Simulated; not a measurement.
Question: These are the eigenvalues of the occupied orbitals of an atom or ion with whole-number occupations (eV). All-electron calculation, scalar-relativistic Kohn-Sham, PBE, spin-polarised, spherical densities, finite nucleus; Fermi nuclear charge, rms radius of each element as measured or else 0.836 A^(1/3) + 0.57 fm. Program: a radial shooting solver on a logarithmic mesh with Libxc functionals.

| orbital | eigenvalue |
|---|---|
| 1s up | -182918.3 |
| 1s down | -182918.3 |
| 2s up | -36898.03 |
| 2s down | -36897.99 |
| 2p up | -28088.05 |
| 2p down | -28088.02 |
| 3s up | -9832.149 |
| 3s down | -9832.131 |
| 3p up | -7474.987 |
| 3p down | -7474.970 |
| 3d up | -5985.794 |
| 3d down | -5985.767 |
| 4s up | -2772.247 |
| 4s down | -2772.214 |
| 4p up | -2008.889 |
| 4p down | -2008.857 |
| 4d up | -1441.914 |
| 4d down | -1441.877 |
| 4f up | -907.4061 |
| 4f down | -907.3706 |
| 5s up | -699.5643 |
| 5s down | -699.4930 |
| 5p up | -447.2075 |
| 5p down | -447.1416 |
| 5d up | -242.9108 |
| 5d down | -242.8393 |
| 6s up | -118.1140 |
| 6s down | -117.8676 |
| 5f up | -55.7218 |
| 5f down | -55.5927 |
| 6p up | -52.8829 |
| 6p down | -52.3854 |
| 7s up | -8.4154 |
| 6d up | -6.1068 |
| 6d down | -5.1892 |

Which element is it, and in what charge state? The configuration may be excited. Open shells, if any, are filled with parallel spins first.

Answer: Z = 110, darmstadtium, charge 0: Ds in [Rn] 5f14 6d9 7s1. The list shows which subshells hold electrons but not how many an open one holds; the 1s level, -6722.1 hartree, gives Z - s = 115.9 by -(Z - s)^2/2, which with screening and relativity narrows Z to a few neighbours, and the depths of the outer levels then fix element, charge and occupations together.

The run behind this took 0.52 s of wall time on one thread (processor not recorded).
